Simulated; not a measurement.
Results of a calculation; reference values are marked as such.
Species: Db. Configuration: [Rn] 5f13 6d2.5 7s2 7p1.5 (fractional occupations, a model configuration). Code: a radial shooting solver on a logarithmic mesh with Libxc functionals. Model: scalar-relativistic Kohn-Sham, PBE, spin-unpolarised, spherical densities, point nucleus.

Local quantities along the radius. ELF = 1/(1 + alpha^2) is the electron localisation function; alpha = (tau - tau_W)/tau_unif compares the Pauli kinetic energy density with that of the uniform gas; r v_xc is r times the local exchange-correlation potential (hartree bohr). tau is taken from the large components.

| r (bohr) | ELF | alpha | r v_xc |
|---|---|---|---|
| 0.0007831 | 1.000 | 0.01547 | -0.1812 |
| 0.001087 | 1.000 | 0.01947 | -0.2076 |
| 0.001509 | 0.999 | 0.02567 | -0.2421 |
| 0.002095 | 0.999 | 0.03601 | -0.2849 |
| 0.002908 | 0.997 | 0.05486 | -0.3344 |
| 0.004037 | 0.991 | 0.09308 | -0.3872 |
| 0.005604 | 0.969 | 0.1802 | -0.4373 |
| 0.00778 | 0.863 | 0.3985 | -0.4773 |
| 0.0108 | 0.552 | 0.9002 | -0.5042 |
| 0.01499 | 0.335 | 1.409 | -0.5314 |
| 0.02081 | 0.477 | 1.046 | -0.6405 |
| 0.02889 | 0.724 | 0.6171 | -0.8005 |
| 0.04011 | 0.693 | 0.6654 | -0.8873 |
| 0.05568 | 0.383 | 1.270 | -0.8873 |
| 0.07729 | 0.491 | 1.019 | -1.045 |
| 0.1073 | 0.696 | 0.6606 | -1.244 |
| 0.1489 | 0.380 | 1.278 | -1.177 |
| 0.2068 | 0.537 | 0.9288 | -1.379 |
| 0.287 | 0.681 | 0.6838 | -1.512 |
| 0.3984 | 0.297 | 1.540 | -1.240 |
| 0.5531 | 0.605 | 0.8075 | -1.451 |
| 0.7678 | 0.544 | 0.9155 | -1.438 |
| 1.066 | 0.471 | 1.059 | -1.308 |
| 1.48 | 0.469 | 1.064 | -1.152 |
| 2.054 | 0.263 | 1.676 | -0.9320 |
| 2.851 | 0.359 | 1.336 | -0.8739 |
| 3.958 | 0.394 | 1.240 | -0.7817 |
| 5.495 | 0.197 | 2.020 | -0.6017 |
| 7.628 | 0.061 | 3.918 | -0.4413 |
| 10.59 | 0.006 | 12.87 | -0.2807 |
| 14.7 | 0.000 | 101.8 | -0.1037 |

On this mesh the ELF has minima near r = 0.015, 0.065, 0.17, 0.40, 2.1 bohr, which separate the shells, and maxima near 0.034 (0.75), 0.11 (0.70), 0.24 (0.69), 0.65 (0.63), 1.3 (0.50), 3.3 (0.43).

Time and hardware: the calculation behind this needed 0.29 s of wall time on one thread of Arm Neoverse N1. The host was shared with other jobs, which can slow a run.
